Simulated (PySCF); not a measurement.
Isomers of C11H12. Level of theory: PBE0-D3(BJ)/def2-SVP geometry optimisation, gas phase in PySCF. One conformer each; no zero-point energy, no entropy. No frequencies were run at this level. Point groups hold within 0.08 Å.

Question: Rank from lowest to highest electronic energy at this level (kcal/mol).
A. `[cH:1]1[cH:2][c:3]2[c:4]([c:5]([CH:6]3[CH2:7][CH2:8][CH2:9]3)[cH:10]1)[CH2:11]2` with C4–C5–C6–C7 71°, C5–C6–C7–C8 -143°, C6–C7–C8–C9 20°, C7–C8–C9–C6 -20°, C5–C6–C9–C8 142°
B. `[CH2:1]=[CH:2][C:3]1=[CH:4][C@@H:5]2[C:6]([C:7](=[CH2:8])[CH3:9])=[CH:10][C@H:11]12` with C1–C2–C3–C4 177°, C5–C6–C7–C8 1°
C. `[CH2:1]=[C:2]1[CH2:3][CH2:4][C@H:5]1[c:6]1[cH:7][cH:8][cH:9][cH:10][cH:11]1` with C4–C5–C6–C7 -113°, C1–C2–C3–C4 156°, C2–C3–C4–C5 16°, C3–C4–C5–C6 -140°, C1–C2–C5–C4 -156°
D. `[CH2:1]=[CH:2][c:3]1[cH:4][cH:5][c:6]([C:7](=[CH2:8])[CH3:9])[cH:10][cH:11]1` with C1–C2–C3–C4 -2°, C5–C6–C7–C8 23°
E. `[CH2:1]=[CH:2][c:3]1[cH:4][cH:5][cH:6][c:7]([CH:8]2[CH2:9][CH2:10]2)[cH:11]1` with C1–C2–C3–C4 -1°, C6–C7–C8–C9 -34°
F. `[CH3:1][C:2]1=[CH:3][c:4]2[cH:5][cH:6][cH:7][cH:8][c:9]2[CH2:10][CH2:11]1` with C2–C3–C4–C5 164°, C8–C9–C10–C11 -148°, C9–C10–C11–C2 -47°, C1–C2–C11–C10 -153°
G. `[CH2:1]=[CH:2][c:3]1[cH:4][cH:5][c:6]([CH:7]2[CH2:8][CH2:9]2)[cH:10][cH:11]1` with C1–C2–C3–C4 176°, C5–C6–C7–C8 -37°

Answer: F (0.0), D (31.0), C (35.0), G (35.1), E (35.3), A (76.7), B (99.3).

As drawn, the lowest has an aromatic ring, which the highest lacks; the highest has a four-membered ring, which the lowest lacks. Neighbours under 2.5 kcal/mol apart (C=C1CC[C@H]1c1ccccc1 and C=Cc1ccc(C2CC2)cc1; C=Cc1ccc(C2CC2)cc1 and C=Cc1cccc(C2CC2)c1) can change places with a better method, another conformer or zero-point energy.

```tsv
SMILES	E (Eh)	E rel (kcal/mol)	dipole (D)	point group	A, B, C (MHz)
CC1=Cc2ccccc2CC1	-425.61346	0.0	1.09	C1	2610, 803.9, 629.0
C=Cc1ccc(C(=C)C)cc1	-425.56409	31.0	0.41	C1	3334, 575.2, 496.6
C=C1CC[C@H]1c1ccccc1	-425.55761	35.0	0.52	C1	2505, 699.9, 646.9
C=Cc1ccc(C2CC2)cc1	-425.55758	35.1	0.87	near Cs	3945, 544.8, 497.5
C=Cc1cccc(C2CC2)c1	-425.55722	35.3	0.68	–	2940, 603.0, 520.8
c1cc2c(c(C3CCC3)c1)C2	-425.49123	76.7	0.42	C1	2408, 762.3, 633.9
C=CC1=C[C@@H]2C(C(=C)C)=C[C@H]12	-425.45526	99.3	0.39	C1	2615, 641.6, 578.9
```

Time and hardware: 7 timed runs behind this (PBE0-D3(BJ)/def2-SVP geometry optimisation; inputs of 23 atoms) took 3.1 to 6.9 min of wall time each (median 5.2 min), on 1 to 2 threads of Arm Neoverse V1 or Intel Xeon at 2.5 GHz (where recorded). Some hosts were shared with other jobs.
